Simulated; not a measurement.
Geometry optimisation, DFT PBE-D3(BJ), scalar-relativistic, plane waves, PAW.

input.yaml

```yaml
accuracy: low
crystal:
  lattice:
    - [8.685429, 0.0, 0.0]
    - [0.0, 8.685429, 0.0]
    - [0.0, 0.0, 8.685429]
  atoms:
    - { symbol: O, position: [0.4931466, 0.6919033, 0.7598821] }
    - { symbol: C, position: [0.6097872, 0.721121, 0.6613015] }
    - { symbol: O, position: [0.5957825, 0.7400835, 0.5237138] }
    - { symbol: H, position: [0.399241, 0.6897239, 0.6973198] }
    - { symbol: H, position: [0.7186369, 0.7249634, 0.725068] }
    - { symbol: O, position: [0.1071754, 0.1999245, 0.3945781] }
    - { symbol: C, position: [-0.005453, 0.2995767, 0.3550671] }
    - { symbol: O, position: [-0.0878821, 0.3673655, 0.4450459] }
    - { symbol: H, position: [0.1067122, 0.1954489, 0.5073469] }
    - { symbol: H, position: [-0.0105361, 0.3094358, 0.2293445] }
    - { symbol: O, position: [0.2940476, 0.5989434, 0.3616292] }
    - { symbol: C, position: [0.3969788, 0.5683025, 0.2491874] }
    - { symbol: O, position: [0.5354955, 0.5643738, 0.2660324] }
    - { symbol: H, position: [0.3544859, 0.616386, 0.4553308] }
    - { symbol: H, position: [0.3357592, 0.5476386, 0.1407698] }
    - { symbol: O, position: [0.480226, 0.1571696, 0.0526295] }
    - { symbol: C, position: [0.6256278, 0.2028421, 0.0218207] }
    - { symbol: O, position: [0.7153972, 0.1347843, -0.0606151] }
    - { symbol: H, position: [0.4650135, 0.0609643, -0.0043808] }
    - { symbol: H, position: [0.6495416, 0.3106925, 0.0828586] }
    - { symbol: O, position: [0.0504169, 0.7777815, 0.5808441] }
    - { symbol: C, position: [-0.0013241, 0.691532, 0.6994221] }
    - { symbol: O, position: [0.0201704, 0.7195636, 0.8344713] }
    - { symbol: H, position: [0.1065882, 0.8640088, 0.6271763] }
    - { symbol: H, position: [-0.0655394, 0.5926177, 0.6544604] }
    - { symbol: O, position: [0.8195197, 0.9029609, 0.1914942] }
    - { symbol: C, position: [0.9398305, 0.889139, 0.0939692] }
    - { symbol: O, position: [0.9750379, 0.9823324, -0.0038137] }
    - { symbol: H, position: [0.7698214, 1.0010307, 0.1660104] }
    - { symbol: H, position: [1.0003461, 0.7808235, 0.1170954] }
    - { symbol: O, position: [0.4155268, 0.1222004, 0.6907114] }
    - { symbol: C, position: [0.5009467, 0.1707025, 0.5701799] }
    - { symbol: O, position: [0.5255022, 0.3042346, 0.5377412] }
    - { symbol: H, position: [0.3798219, 0.2155169, 0.7431921] }
    - { symbol: H, position: [0.5443727, 0.0706977, 0.5065997] }
    - { symbol: O, position: [0.1207518, 0.3915258, 0.7620332] }
    - { symbol: C, position: [0.0665569, 0.3758447, 0.9069258] }
    - { symbol: O, position: [-0.0622118, 0.3335625, 0.9403461] }
    - { symbol: H, position: [0.0358938, 0.3622009, 0.6936504] }
    - { symbol: H, position: [0.156996, 0.4072496, 0.9891676] }
basis:
  ecutwfc: 420.0
kpoints:
  mp_grid: { grid: [1, 1, 1] }
hamiltonian:
  xc: pbe
  dispersion: d3bj
scf:
  occupations: { method: fermi_dirac, width: 0.05 }
  lower_state_search: "off"
relax:
  f_tol: 0.3
  max_steps: 15
  adjacent_minimum: "off"
```

Launched with:

```bash
$ dft run input.yaml --threads 1 --pin off --max-ram 3072MiB --backend cpu --events-out ev --progress --plain --runs-dir out
```

Problem. Where does it end, and by what steps?

Solution. The run ended unconverged. Limits of this set-up: coarse k mesh, low accuracy level. After 14 steps the energy has fallen by 2.666 eV; O28 moved furthest, 1.49 Å.

```
step  energy less start (eV)  largest force component (eV/Å)  accepted
   0                  0.0000                           0.971       yes
   1                 -0.5078                           1.145       yes
   2                 -0.7403                           1.687       yes
   3                 -1.1329                           1.249       yes
   4                 -1.4826                           0.765       yes
   5                 -1.7158                           0.989       yes
   6                 -1.8993                           1.038       yes
   7                 -2.1345                           0.744       yes
   8                 -2.2829                           0.700       yes
   9                 -2.4258                           0.938       yes
  10                 -2.4989                           0.612       yes
  11                 -2.5739                           0.328       yes
  12                 -2.6176                           0.845       yes
  13                 -2.6442                           0.805       yes
  14                 -2.6664                           0.490       yes
```

```xyz
40
Lattice="8.6854 0.0000 0.0000 0.0000 8.6854 0.0000 0.0000 0.0000 8.6854" Properties=species:S:1:pos:R:3
O 3.480 5.987 7.369
C 4.465 6.190 6.508
O 4.333 6.471 5.324
H 2.592 6.061 6.898
H 5.448 6.083 6.997
O 0.493 1.969 3.054
C -0.340 2.951 3.417
O -0.442 3.416 4.540
H 1.017 1.671 3.833
H -0.934 3.299 2.554
O 3.362 5.669 2.858
C 4.028 4.787 2.089
O 5.042 4.187 2.392
H 3.834 5.794 3.725
H 3.513 4.687 1.117
O 3.791 1.431 0.210
C 5.122 1.310 0.110
O 5.713 0.278 -0.156
H 3.326 0.579 0.028
H 5.608 2.277 0.328
O 0.717 7.606 4.752
C 0.445 6.443 5.333
O 1.040 5.951 6.282
H 1.470 8.070 5.198
H -0.413 5.949 4.850
O 8.076 7.879 0.880
C 9.383 7.978 0.674
O 9.946 8.671 -0.159
H 7.521 8.459 0.295
H 9.920 7.325 1.384
O 2.425 1.043 5.374
C 3.772 1.265 5.215
O 4.394 2.151 5.755
H 2.051 1.697 6.042
H 4.190 0.490 4.549
O 0.959 2.793 6.790
C 0.541 2.905 8.072
O -0.560 3.261 8.417
H 0.273 3.087 6.125
H 1.358 2.611 8.752
```

Time of the run: 66 s on 1 thread of Intel(R) Xeon(R) Platinum 8375C CPU @ 2.90GHz (Ice Lake), on a shared host, peak memory 0.64 GiB.
